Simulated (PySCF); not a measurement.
Predicted microwave data (PBE0/def2-SVPD in PySCF (dipole) on a GFN2-xTB geometry, gas phase) for one isomer of C4H12Si:

| Item | Value |
| --- | --- |
| Rotational constants | A = 4414, B = 2791, C = 2791 MHz |
| Dipole components | \|μa\| = 0.59 D, \|μb\| = 0.00 D, \|μc\| = 0.00 D |
| Inertial defect | -114.50 u·Å² |
| κ | -1.00 |

Question: Which candidate fits, each taken in the one conformer that was computed?
A. `[CH3:1][CH2:2][CH2:3][SiH2:4][CH3:5]` with C1–C2–C3–Si4 -179°, C2–C3–Si4–C5 -63°
B. `CC(C)(C)[SiH3]`

Answer: B. It is CC(C)(C)[SiH3], a prolate symmetric top, point group C3v. The candidates at the same level (rigid rotor, commonest isotopes):

```json
{"SMILES": "CC(C)(C)[SiH3]", "A (MHz)": "4414", "B (MHz)": "2791", "C (MHz)": "2791", "μa (D)": "0.59", "μb (D)": "0.00", "μc (D)": "0.00", "Δ (u·Å²)": "-114.50", "point group": "C3v", "rotor": "prolate symmetric top"}
{"SMILES": "CCC[SiH2]C", "A (MHz)": "7955", "B (MHz)": "1695", "C (MHz)": "1524", "μa (D)": "0.36", "μb (D)": "0.52", "μc (D)": "0.20", "Δ (u·Å²)": "-30.19", "point group": "C1", "rotor": "near-prolate asymmetric top"}
```

`CCC[SiH2]C` has A 80 % too high. In the right answer the symmetry axis of this C3v structure is a, so μb and μc vanish by symmetry. No structure here is proved a minimum.

Of two timed runs behind this (TDDFT PBE0/def2-SVPD; inputs of 17 atoms), the shorter took 27 s of wall time and the longer 28 s, on one thread of Arm Neoverse V1 (where recorded). Some hosts were shared with other jobs, which can slow a run.
